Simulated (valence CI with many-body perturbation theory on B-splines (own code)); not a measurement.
Energy levels of Ra⁵⁺

Level of theory: relativistic CI+MBPT: five valence electrons over a frozen Dirac-Fock core [Xe] 4f14 5d10, a basis of 9 s, 9 p, 8 d, 6 f, 3 g, 1 h functions for each j, with the one-electron correlation potential Σ1, the two-electron term Σ2, the three-electron term Σ3, Breit, model QED; selected CI, second order for the rest, scaled by the run's own slope (own B-spline code, finite nucleus).

With an open or low-lying f shell, different configurations can be misplaced against each other by up to about 5,000 cm⁻¹. No measured spectrum was set against this ion. As an estimate, levels hold to about 250 cm⁻¹ or 0.2 % of their energy and the worst to 1 %, as in measured heavy ions of charge 2 to 7; those with d or f electrons hold less well. Core correlation moves these levels by up to 11000 cm⁻¹, and in measured spectra 5 to 20 % of such shifts remained as error; rates that hang on mixing are uncertain with them. Among the levels kept, up to 520 cm⁻¹ of a level comes from second order outside the variational space, and about a tenth of that is noise between levels of different J, which matters for small intervals.

Levels 1 to 45 of 48, with energies above the lowest level, (6s^2 6p1/2^2 6p3/2) J=3/2. "Leading %" is the weight of the configuration and term that name the level; weights of strongly mixed levels are sums over their largest components and can fall short. In the jj column 3d3/2^4 stands for four electrons in 3d with j = 3/2. Lifetimes count E1, E2, E3, M1 and M2 decay at the calculated energies, and are blank where another channel may lead or the interval is too uncertain; long ones can be off by a factor of two.

```tsv
No.	Configuration	Term	J	E (eV)	Leading %	Lifetime	Second component	g	Leading jj
1	6s2 6p3	2P°	3/2	0.000	40		35 % 6s2 6p3 4S°	1.443	6s^2 6p1/2^2 6p3/2 (95 %)
2	6s2 6p3	4S°	3/2	5.853	49	446 μs	47 % 6s2 6p3 2D°	1.409	6s^2 6p1/2 6p3/2^2 (95 %)
3	6s2 6p3	2D°	5/2	6.832	96	1.78 ms		1.200	6s^2 6p1/2 6p3/2^2 (96 %)
4	6s2 6p3	2P°	1/2	8.286	97	419 μs		0.665	6s^2 6p1/2 6p3/2^2 (97 %)
5	6s2 6p3	2P°	3/2	14.307	55	149 μs	26 % 6s2 6p3 2D°	1.282	6s^2 6p3/2^3 (95 %)
6	5f 6s2 6p2	4G°	5/2	18.684	39	139 μs	23 % 5f 6s2 6p2 2F°	0.826	5f5/2 6s^2 6p1/2^2 (94 %)
7	5f 6s2 6p2	2F°	7/2	19.426	25	45.5 μs	20 % 5f 6s2 6p2 4D°	1.149	5f7/2 6s^2 6p1/2^2 (93 %)
8	6s2 6p2 6d	4F	3/2	19.913	36	2.80 ns	22 % 6s2 6p2 6d 2D	0.816	6s^2 6p1/2^2 6d3/2 (89 %)
9	6s 6p4	4P	5/2	20.285	51	1.80 ns	13 % 6s2 6p2 6d 4P	1.452	6s 6p1/2^2 6p3/2^2 (62 %)
10	6s2 6p2 6d	4F	5/2	22.216	22	124 ps	21 % 6s 6p4 4P	1.251	6s^2 6p1/2^2 6d5/2 (61 %)
11	6s 6p4	4P	1/2	23.278	39	2.09 ns	36 % 6s 6p4 2S	2.266	6s 6p1/2^2 6p3/2^2 (70 %)
12	6s 6p4	4P	3/2	23.411	28	214 ps	24 % 6s 6p4 2D	1.178	6s 6p1/2^2 6p3/2^2 (62 %)
13	5f 6s2 6p2	2G°	7/2	24.187	50	27.7 μs	44 % 5f 6s2 6p2 4G°	0.942	5f5/2 6s^2 6p1/2 6p3/2 (93 %)
14	5f 6s2 6p2	4G°	5/2	24.357	41	2.72 μs	34 % 5f 6s2 6p2 2D°	0.931	5f5/2 6s^2 6p1/2 6p3/2 (93 %)
15	6s2 6p2 7s	4P	1/2	24.713	46	86.1 ps	21 % 6s2 6p2 7s 2S	2.056	6s^2 6p1/2^2 7s (87 %)
16	5f 6s2 6p2	4G°	9/2	24.808	69	397 μs	18 % 5f 6s2 6p2 4F°	1.182	5f7/2 6s^2 6p1/2 6p3/2 (78 %)
17	5f 6s2 6p2	4F°	3/2	24.857	68	8.93 μs	14 % 5f 6s2 6p2 2D°	0.579	5f5/2 6s^2 6p1/2 6p3/2 (97 %)
18	5f 6s2 6p2	4D°	7/2	24.923	50	262 ns	26 % 5f 6s2 6p2 2G°	1.197	5f7/2 6s^2 6p1/2 6p3/2 (76 %)
19	5f 6s2 6p2	2G°	9/2	25.115	51	1.26 ms	31 % 5f 6s2 6p2 4F°	1.156	5f7/2 6s^2 6p1/2 6p3/2 (50 %)
20	5f 6s2 6p2	2D°	5/2	25.278	34	529 ns	32 % 5f 6s2 6p2 4D°	1.180	5f7/2 6s^2 6p1/2 6p3/2 (90 %)
21	5f 6s2 6p2	4G°	11/2	25.806	50	14.0 ms	47 % 5f 6s2 6p2 2H°	1.184	5f7/2 6s^2 6p1/2 6p3/2 (94 %)
22	5f 6s2 6p2	2F°	5/2	25.857	42	262 ns	24 % 5f 6s2 6p2 4D°	1.062	5f5/2 6s^2 6p1/2 6p3/2 (90 %)
23	5f 6s2 6p2	2F°	7/2	25.881	54	486 ns	33 % 5f 6s2 6p2 4F°	1.152	5f7/2 6s^2 6p1/2 6p3/2 (81 %)
24	6s2 6p2 6d	2F	5/2	26.050	46	1.96 ns	43 % 6s2 6p2 6d 4F	0.969	6s^2 6p1/2 6p3/2 6d3/2 (92 %)
25	6s2 6p2 6d	4F	3/2	26.100	28	500 ps	27 % 6s2 6p2 6d 4D	0.947	6s^2 6p1/2 6p3/2 6d3/2 (86 %)
26	6s2 6p2 6d	4D	1/2	26.190	71	949 ps	16 % 6s2 6p2 6d 2P	0.285	6s^2 6p1/2 6p3/2 6d3/2 (92 %)
27	5f 6s2 6p2	4D°	3/2	26.237	47	337 ns	27 % 5f 6s2 6p2 2D°	1.072	5f5/2 6s^2 6p1/2 6p3/2 (80 %)
28	6s 6p4	4P	3/2	26.411	33	1.95 ns	25 % 6s2 6p2 6d 2P	1.450	6s^2 6p1/2 6p3/2 6d5/2 (53 %)
29	5f 6s2 6p2	4D°	1/2	26.487	57	268 ns	39 % 5f 6s2 6p2 2P°	0.275	5f5/2 6s^2 6p1/2 6p3/2 (90 %)
30	5f 6s2 6p2	2G°	9/2	26.703	51	29.1 μs	40 % 5f 6s2 6p2 2H°	1.036	5f7/2 6s^2 6p1/2 6p3/2 (63 %)
31	6s2 6p2 6d	4F	7/2	26.728	65	4.35 ns	21 % 6s2 6p2 6d 2G	1.162	6s^2 6p1/2 6p3/2 6d3/2 (51 %)
32	5f 6s2 6p2	2F°	7/2	26.799	44	631 ns	42 % 5f 6s2 6p2 2G°	1.039	5f5/2 6s^2 6p1/2 6p3/2 (63 %)
33	6s2 6p2 6d	4D	7/2	26.976	45	155 ns	40 % 6s2 6p2 6d 2F	1.255	6s^2 6p1/2 6p3/2 6d5/2 (66 %)
34	5f 6s2 6p2	2D°	3/2	27.129	65	189 ns	24 % 5f 6s2 6p2 2P°	0.917	5f7/2 6s^2 6p1/2 6p3/2 (79 %)
35	6s2 6p2 6d	2D	5/2	27.214	21	475 ps	19 % 6s 6p4 2D	1.177	6s^2 6p1/2 6p3/2 6d5/2 (72 %)
36	5f 6s2 6p2	2F°	5/2	27.247	60	523 ns	24 % 5f 6s2 6p2 2D°	0.956	5f7/2 6s^2 6p1/2 6p3/2 (92 %)
37	6s2 6p2 6d	2G	9/2	27.726	50	127 ns	46 % 6s2 6p2 6d 4F	1.217	6s^2 6p1/2 6p3/2 6d5/2 (94 %)
38	6s2 6p2 6d	4P	5/2	28.222	33	35.3 ps	17 % 6s2 6p2 6d 2D	1.332	6s^2 6p1/2 6p3/2 6d3/2 (51 %)
39	6s2 6p2 6d	2P	1/2	28.651	46	62.5 ps	16 % 6s2 6p2 6d 4P	1.111	6s^2 6p1/2 6p3/2 6d3/2 (44 %)
40	6s2 6p2 6d	2P	3/2	28.776	25	34.5 ps	22 % 6s2 6p2 6d 4D	1.192	6s^2 6p1/2 6p3/2 6d3/2 (49 %)
41	6s 6p4	4P	3/2	28.983	18	52.8 ps	18 % 6s2 6p2 6d 4P	1.254	6s 6p1/2 6p3/2^3 (31 %)
42	6s2 6p2 6d	2F	7/2	29.456	40	69.9 ps	38 % 6s2 6p2 6d 2G	1.071	6s^2 6p1/2 6p3/2 6d5/2 (76 %)
43	6s2 6p2 6d	2S	1/2	29.522	34	37.3 ps	26 % 6s2 6p2 6d 4P	1.998	6s^2 6p1/2 6p3/2 6d3/2 (38 %)
44	6s2 6p2 6d	2F	5/2	29.586	36	39.2 ps	21 % 6s2 6p2 6d 2D	1.132	6s^2 6p1/2 6p3/2 6d5/2 (40 %)
45	6s2 6p2 7p	4D°	1/2	29.864	42	427 ps	38 % 6s2 6p2 7p 2P°	0.671	6s^2 6p1/2^2 7p1/2 (95 %)
```

Where two levels of one J and parity lie close, their mixing, g and order are uncertain.

The ionisation energy to 6s2 6p2 3P_0 of the next ion comes out as 64.966 eV (NIST: 64 ± 2 eV (theoretical)). All 48 levels together are meant to be complete up to 31.270 eV.

Timing: the calculation behind this took 14 min on one thread of Intel Xeon at 2.3 GHz. The host was shared with other jobs.
